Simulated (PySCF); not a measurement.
AcOCl: one run

AcOCl (singlet). PySCF 2.14.0, RKS r2SCAN, Ac Stuttgart RSC 1997 with ECP60, O def2-SVP, Cl def2-SVP; non-relativistic Hamiltonian with scalar-relativistic core potentials where named; density fitting; no spin-orbit coupling. Purpose: level r2SCAN.

```python
mol = gto.M(atom='''
Ac     0.20999     0.00000    -0.37763
O      1.81843     0.00000     0.72694
Cl    -2.13953     0.00000     1.00601''',
    basis={'Ac': 'Stuttgart RSC 1997', 'O': 'def2-SVP', 'Cl': 'def2-SVP'},
    ecp={'Ac': 'Stuttgart RSC 1997'},
    charge=0, spin=0)
mf = dft.RKS(mol, xc='R2SCAN')
mf.grids.atom_grid = (75, 302)  # f atoms: unpruned, at least (60, 302)
mf = mf.density_fit()  # fitting sets: Ac AutoAux, O def2-universal-JKFIT, Cl def2-universal-JKFIT
mf.conv_tol = 1e-08; mf.max_cycle = 55
mf.kernel(dm0)  # dm0: converged density of the relaxed state
mf.nuc_grad_method().kernel()
```

Run from Python with OMP_NUM_THREADS=2; the lines above give its settings. Where DIIS fails, smearing, a level shift and second-order steps follow.
It took 6.3 s on 2 threads of AMD EPYC 9R45 96-Core Processor (Zen 5) (shared host), from an already converged density.

Q: Where do the frontier levels lie, over both spins?

A: HOMO -5.44 eV, LUMO -2.41 eV. 

Q: What does the SCF print?

A: 
```
init E= -911.001255382225
cycle= 1 E= -911.002200173503  delta_E= -0.000945  |g|= 0.0118  |ddm|= 1.17
cycle= 2 E= -911.002173041707  delta_E= 2.71e-05  |g|= 0.0152  |ddm|= 0.0895
cycle= 3 E= -911.002228205326  delta_E= -5.52e-05  |g|= 0.00553  |ddm|= 0.0209
cycle= 4 E= -911.002233613174  delta_E= -5.41e-06  |g|= 0.0028  |ddm|= 0.00644
cycle= 5 E= -911.002235286562  delta_E= -1.67e-06  |g|= 0.000454  |ddm|= 0.00296
cycle= 6 E= -911.002235328707  delta_E= -4.21e-08  |g|= 0.000102  |ddm|= 0.00177
cycle= 7 E= -911.002235330874  delta_E= -2.17e-09  |g|= 1.97e-05  |ddm|= 0.000204
Extra cycle  E= -911.0022353306  delta_E= 2.74e-10  |g|= 4.05e-05  |ddm|= 9.82e-05
converged SCF energy = -911.0022353306
```

Q: What are the Mulliken charges and spins?

A: 
| atom | charge (e) | spin (e) |
| --- | --- | --- |
| Ac1 | 0.776 | 0.000 |
| O2 | -0.425 | 0.000 |
| Cl3 | -0.351 | 0.000 |

Q: What forces act on the atoms (eV/Å)?

A: 
```
Ac  -0.21  0.00 -0.32
O    0.28  0.00  0.25
Cl  -0.07  0.00  0.08
```
Forces carry noise of the integration grid, about 0.01 to 0.03 eV/Å.

The geometry was relaxed with PBE0 (Ac Stuttgart RSC 1997 with ECP60, O def2-SVP, Cl def2-SVP).
